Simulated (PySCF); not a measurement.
# Worked example: oscillator strength and radiative lifetime

B(H)2(Cl)(HNMe2) (C2H9BClN), SMILES BCl.CNC (of its parts, which are bonded in the computed structure), neutral, multiplicity 1.

Coordinates come from a B3LYP-D3(BJ)/def2-SVP optimisation. The structure was generated by enumeration; whether it is a known compound was not checked.

PySCF 2.14.0 with TDDFT-PBE/def2-SVPD puts the first singlet state with f over 0.02 at 5.76 eV (vertical), with the transition dipole (-0.449, 0.145, 0.000) in atomic units.

### Question
Find the oscillator strength, the wavelength and the radiative lifetime that this transition would have in vacuum if emission retraced absorption.

### Answer

|μ|² = 0.2226 au, so |μ| = 1.20 D. ΔE = 5.76/27.211 = 0.2117 hartree. f = (2/3) ΔE |μ|² = 0.031 (the program prints 0.031).
λ = 1239.84/5.76 = 215 nm; ν = 46458 cm⁻¹.
Einstein's coefficient A = 0.6670 ν² f s⁻¹ (ν in cm⁻¹) = 4.5e7 s⁻¹, so τ = 1/A = 22 ns. This state is S2; the lower singlet has f = 0.001. The figure is the radiative limit of this one transition; relaxation, internal conversion, crossing to triplets and a medium change what is measured.
